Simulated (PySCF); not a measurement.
Co(CHO)(CO)4, C₅HCoO₅ (singlet state).
Cartesian coordinates in Å at the PBE0-D3(BJ)/def2-SVP level; atoms count from 1:
```
atom  x, y, z in Å
Co1   -0.0237   -0.0451   -0.2956
C2     0.2244    0.2152    1.6625
O3    -0.3224   -0.4032    2.5220
H4     0.9473    1.0320    1.9276
C5    -0.2314   -0.2033   -2.0817
O6    -0.3653   -0.2994   -3.2066
C7     1.7474   -0.2625   -0.3194
O8     2.8792   -0.4031   -0.3169
C9    -0.7768    1.5665   -0.1911
O10   -1.2607    2.5967   -0.1149
C11   -1.0348   -1.4849    0.1021
O12   -1.6677   -2.3916    0.3630
```

The closed-shell ground state was solved at several levels (PySCF, density fitting, gas phase, non-relativistic).

```csv
level,basis functions,HOMO (eV),LUMO (eV),gap (eV),dipole (D)
B3LYP/def2-SVPD,257,-7.08,-2.13,4.95,2.05
PBE/pcSseg-1 (pcSseg-2 on Co),248,-6.10,-2.81,3.29,1.52
B3LYP/pcSseg-1 (pcSseg-2 on Co),248,-6.97,-2.00,4.97,1.99
PBE0/pcSseg-1 (pcSseg-2 on Co),248,-7.16,-1.77,5.39,2.04
```

(1) What might PBE/pcJ-1 (pcSseg-1 on Co) (325 basis functions) give for the same quantities?

(2) In the pcSseg-1 (pcSseg-2 on Co) basis, how does the gap go with the fixed share of exact exchange?

(3) How far do the dipole and the HOMO energy spread over the levels?

Results:

(1) HOMO -6.09 eV, LUMO -2.79 eV, gap 3.30 eV, dipole 1.53 D.

(2) PBE (0 %) 3.29 eV; B3LYP (20 %) 4.97 eV; PBE0 (25 %) 5.39 eV. Each rise in the share widens the gap here.

(3) The dipole runs from 1.52 to 2.05 D (mean 1.83 D) and the HOMO from -7.16 to -6.09 eV.

Wall time of the runs with 12 atoms in the input: B3LYP/pcSseg-1 Co:pcSseg-2 NMR shielding, 69 s; PBE0/pcSseg-1 Co:pcSseg-2 NMR shielding, 83 s; TDDFT B3LYP/def2-SVPD, 1.8 min; PBE/pcSseg-1 Co:pcSseg-2 NMR shielding, 3 min; PBE/pcJ-1 Co:pcSseg-1 indirect spin-spin coupling, 3.5 min. They ran on one thread of Arm Neoverse V1. This isn't a like-for-like benchmark. The hosts were shared with other jobs, which can slow a run.
